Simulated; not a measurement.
Consider the redistribution: `[F][Zn][CH2]Cl` + `NC(=O)[SiH2]Cl` → `[F][Zn][Cl]` + `NC(=O)[SiH2]CCl`.

Program: an electronic-structure code. Geometries: PBE0-D4/def2-TZVP. ΔE: electronic, gas phase. CBS: MP2 limit from def2 TZ/QZ plus the TZ coupled-cluster correction, frozen cores. Functionals use def2-TZVPP. B3LYP here is the variant with VWN-RPA as its local correlation; programs differ in this. Scalar relativity is left out up to krypton. Each species was taken in one conformer, which may not be the lowest.

**Question.** Is it downhill or uphill in electronic energy at CCSD(T)/CBS, and by how much? (Best estimate.)

**Answer.** The calculation gave: Downhill: ΔE = -34.3 kJ/mol.

**Question.** What do these levels give: B3LYP-D4, ωB97M-V, B2PLYP, SCS-MP2/def2-TZVPP, MP2/def2-QZVPP, HF/CBS(def2)? (An estimate is asked.)

**Answer.** Computed: B3LYP-D4 -24.4, ωB97M-V -27.3, B2PLYP -25.6, SCS-MP2/def2-TZVPP -28.1, MP2/def2-QZVPP -27.6, HF/CBS(def2) -59.3 kJ/mol.

Largest T1 diagnostic among the species: 0.016.

From PBE to PBE0 (25 % exact exchange), in def2-TZVPP and without D4, ΔE moves by −10.0 kJ/mol. In def2-TZVPP, CCSD(T) changes the Hartree–Fock value by +24.2 kJ/mol (the triples alone add +3.4 kJ/mol) and MP2 by +30.7 kJ/mol.

Wall-clock times of runs on species here: CCSD(T)/def2-TZVPP single point (2 runs), 5.5 s to 2.1 min each. They ran on 2 to 4 threads of AMD EPYC 7R13 or Arm Neoverse V1, plus one NVIDIA H100 GPU for one of the runs. Shared hosts and GPUs; development build.
